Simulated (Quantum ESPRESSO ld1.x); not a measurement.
Values are calculated unless marked as measured or tabulated.
Q: These are the eigenvalues of the occupied orbitals of an atom or ion with whole-number occupations (eV). Level of theory: scalar-relativistic Kohn-Sham, revPBE, spin-unpolarised, spherical densities, point nucleus (ld1.x of Quantum ESPRESSO 7.5).

1s: -143421
2s: -33391.9
2p: -28440.7
3s: -13176.2
3p: -11765.0

Which element is it, and in what charge state? The configuration may be excited.

A: Z = 98, californium, charge +81: Cf81+ in [Ne] 3s2 3p5. The list shows which subshells hold electrons but not how many an open one holds; the 1s level, -5270.6 hartree, gives Z - s = 102.7 by -(Z - s)^2/2, which with screening and relativity narrows Z to a few neighbours, and the depths of the outer levels then fix element, charge and occupations together.

Time and hardware: the calculation behind this took 0.97 s on one thread of Intel Xeon at 2.6 GHz. The host was shared with other jobs, which can slow a run.
